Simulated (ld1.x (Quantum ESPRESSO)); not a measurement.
# calcium (Ca): excitation energies, all-electron against ultrasoft

| Property | Result |
| --- | --- |
| Element | calcium (Ca) |
| Generator | ld1.x (Quantum ESPRESSO) 7.5 |
| Type | ultrasoft |
| Functional | PW91 |
| Relativity | scalar-relativistic |
| Frozen core | [Ne] |
| Valence charge | 10 |
| Reference configuration | 3s2 3p6 3d0 4s0 4p0 (charge +2) |
| Partial waves | 3s (bound): rcut 1.50, rcutus 1.55 bohr; 4s (bound, empty): rcut 1.50, rcutus 1.55 bohr; 3p (bound): rcut 1.80, rcutus 2.50 bohr; 4p (bound, empty): rcut 1.80, rcutus 2.50 bohr; 3d (bound, empty): rcut 1.95, rcutus 2.60 bohr; 3d channel at -0.7 Ry: rcut 1.95, rcutus 2.60 bohr |
| Local potential | all-electron potential smoothed inside 1.80 bohr (lloc = -1) |
| Core correction | a·sin(br)/r model core inside 0.90 bohr |
| Augmentation charge | PSQ, inside the norm-conserving radii |

Energies are relative to the spin-unpolarised reference configuration 3s2 3p6 3d0 4s0 4p0; without spin polarisation the order of configurations can differ from experiment. Not all tests gave a result: test run stopped at test 6 of 7 (negative rho), 1 before it not solved. Left out of the table: 3s2 3p6 3d0 4s0 4p1 (solver errors, printed error -747 eV).

Its overlap operator is not positive definite in a basis up to 400 Ry (lowest eigenvalue p -22.86), so the file is unfit for use: the generalised eigenproblem breaks down once the basis is large enough, and its test numbers describe a broken file.

```csv
valence configuration,charge,ΔE all-electron (eV),error AE − PS (meV)
3s2 3p6 3d0 4s2 4p0,0,-18.201,-20
3s2 3p6 3d0 4s1 4p0,+1,-11.861,-10
3s2 3p6 3d0 4s1.5 4p0,+0.5,-15.681,-16
3s2 3p6 3d0 4s1 4p1,0,-15.773,+12
```

ld1.x printed “convergence not achieved” for 4 of the counted tests; their residual had stalled under 1e-8, short of the target of 1e-14.

The ghost test of this file was not conclusive.

Time and hardware: the run behind this needed 3.7 s of wall time on one thread (processor not recorded).
